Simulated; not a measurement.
Bond length: PBE against PBE0 for 12 species with Ge–H bonds (Å; each level at its own relaxed geometries; where no basis is named, def2-TZVP; DFT functionals carry a dispersion term only where D3 is named).

```
species                                                    quantity    PBE
---------------------------------------------------  --------------  -----
ClGe2H3, [Cl][Ge][GeH3] (Cs), singlet                mean Ge–H bond  1.554
GeH2(SiH3)2, singlet                                 mean Ge–H bond  1.552
C2H8Ge2 (SMILES C=[CH][GeH2][GeH3]), singlet         mean Ge–H bond  1.550
Ge2H2O, bonds 1 Ge–Ge, 2 Ge–H, 2 Ge–O (Cs), singlet  mean Ge–H bond  1.557
GeH2(OH)2, singlet                                   mean Ge–H bond  1.545
GeH(OH)3, singlet                                    mean Ge–H bond  1.538
[C4H11Ge]+, singlet                                  mean Ge–H bond  1.535
Ge3H6, [GeH2]1[GeH2][GeH2]1 (D3h), singlet           mean Ge–H bond  1.545
C3H10Ge (SMILES C[CH](C)[GeH3]), singlet             mean Ge–H bond  1.552
Ge2H10Si2, [SiH3][GeH]([SiH3])[GeH3] (Cs), singlet   mean Ge–H bond  1.550
Ge2H6O2 (SMILES [OH][GeH2][GeH2][OH]), singlet       mean Ge–H bond  1.553
Ge2H2O2, bonds 2 Ge–H, 4 Ge–O (C2v), singlet         mean Ge–H bond  1.549
```

Problem. Predict the sign and size of the difference between PBE and PBE0 for these rows.

Solution. Over these rows PBE lies above PBE0 in 12 and below it in 0. Mean signed difference +0.012 Å (median +0.012), mean absolute 0.012 Å. Range: +0.010 (C2H8Ge2 (SMILES C=[CH][GeH2][GeH3]), singlet) to +0.014 (Ge2H2O, bonds 1 Ge–Ge, 2 Ge–H, 2 Ge–O (Cs), singlet); nearest: C2H8Ge2 (SMILES C=[CH][GeH2][GeH3]), singlet; [C4H11Ge]+, singlet; C3H10Ge (SMILES C[CH](C)[GeH3]), singlet.

| species | quantity | PBE | PBE0 | PBE − PBE0 |
|---|---|---|---|---|
| ClGe2H3, [Cl][Ge][GeH3] (Cs), singlet | mean Ge–H bond | 1.554 | 1.542 | +0.012 |
| GeH2(SiH3)2, singlet | mean Ge–H bond | 1.552 | 1.541 | +0.011 |
| C2H8Ge2 (SMILES C=[CH][GeH2][GeH3]), singlet | mean Ge–H bond | 1.550 | 1.540 | +0.010 |
| Ge2H2O, bonds 1 Ge–Ge, 2 Ge–H, 2 Ge–O (Cs), singlet | mean Ge–H bond | 1.557 | 1.542 | +0.014 |
| GeH2(OH)2, singlet | mean Ge–H bond | 1.545 | 1.533 | +0.011 |
| GeH(OH)3, singlet | mean Ge–H bond | 1.538 | 1.526 | +0.012 |
| [C4H11Ge]+, singlet | mean Ge–H bond | 1.535 | 1.525 | +0.010 |
| Ge3H6, [GeH2]1[GeH2][GeH2]1 (D3h), singlet | mean Ge–H bond | 1.545 | 1.533 | +0.012 |
| C3H10Ge (SMILES C[CH](C)[GeH3]), singlet | mean Ge–H bond | 1.552 | 1.541 | +0.010 |
| Ge2H10Si2, [SiH3][GeH]([SiH3])[GeH3] (Cs), singlet | mean Ge–H bond | 1.550 | 1.540 | +0.011 |
| Ge2H6O2 (SMILES [OH][GeH2][GeH2][OH]), singlet | mean Ge–H bond | 1.553 | 1.542 | +0.012 |
| Ge2H2O2, bonds 2 Ge–H, 4 Ge–O (C2v), singlet | mean Ge–H bond | 1.549 | 1.536 | +0.013 |

PBE0 is itself an approximate functional, so these are differences between two approximations. How the rows were picked: each rests on the lowest structure that PBE0 found for a species, here main-group singlets alone whose bonds of this kind lie within 0.06 Å of each other, and only if it has the bonds drawn (isomer and cluster sets apart). 30 such values of this class stand on points that pass the checks (modes over 15 cm⁻¹, clear bonding, no singlet with degenerate open orbitals and, where defined, T1 under 0.022 for singlets or 0.03 for open shells and <S²> within 0.1 of the pure value); species with a large T1 in CCSD(T) are not taken. For 30 of them PBE reaches like points (same bonds, angles within 12°, torsions within 30°, angle sums at three-coordinate atoms within 8°) that pass too. These 12, one a species, are a random draw from those not tabulated elsewhere. Differences are taken before rounding. [C4H11Ge]+ is the β-germyl carbocation (CH3)2C+–CH2–GeH3.

C3H10Ge (SMILES C[CH](C)[GeH3]), singlet: The multiplicity was held at 1; other spin states were not compared.
